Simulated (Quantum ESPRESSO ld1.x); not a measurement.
Results of a calculation; reference values are marked as such.
All-electron atom: Ra+ in [Rn] 7s1. Code: ld1.x of Quantum ESPRESSO 7.5. Model: scalar-relativistic Kohn-Sham, LDA (Slater exchange, VWN5 correlation), spin-polarised, spherical densities, point nucleus; open shells are filled with parallel spins first.

Unscreened Slater integrals over Kohn-Sham orbitals (eV). They are taken over the spin-up orbitals. Empty in this configuration: 6d.

integral,value
"F0(7s,7s)",5.7896
"F0(7s,6p)",7.0266
"G1(7s,6p)",0.77276
"F0(7s,6s)",7.2136
"G0(7s,6s)",0.31641
"F0(7s,5d)",7.5099
"G2(7s,5d)",0.28442
"F0(7s,6d)",6.2113
"G2(7s,6d)",2.6535
"F0(6p,6p)",11.739
"F2(6p,6p)",6.3873
"F0(6p,6s)",12.900
"G1(6p,6s)",7.9925
"F0(6p,5d)",14.403
"F2(6p,5d)",4.7030
"G1(6p,5d)",1.4985
"G3(6p,5d)",1.3846
"F0(6p,6d)",8.3147
"F2(6p,6d)",3.6110
"G1(6p,6d)",3.6420
"G3(6p,6d)",2.2687
"F0(6s,6s)",14.657
"F0(6s,5d)",17.286
"G2(6s,5d)",3.1747
"F0(6s,6d)",8.6204
"G2(6s,6d)",1.5862
"F0(5d,5d)",24.578
"F2(5d,5d)",13.007
"F4(5d,5d)",8.8129
"F0(5d,6d)",8.9966
"F2(5d,6d)",1.6278
"F4(5d,6d)",0.64024
"G0(5d,6d)",0.27899
"G2(5d,6d)",0.35804
"G4(5d,6d)",0.30179
"F0(6d,6d)",6.9047
"F2(6d,6d)",3.6143
"F4(6d,6d)",2.3787

The run behind this took 2 s (wall time) on one thread (processor not recorded).
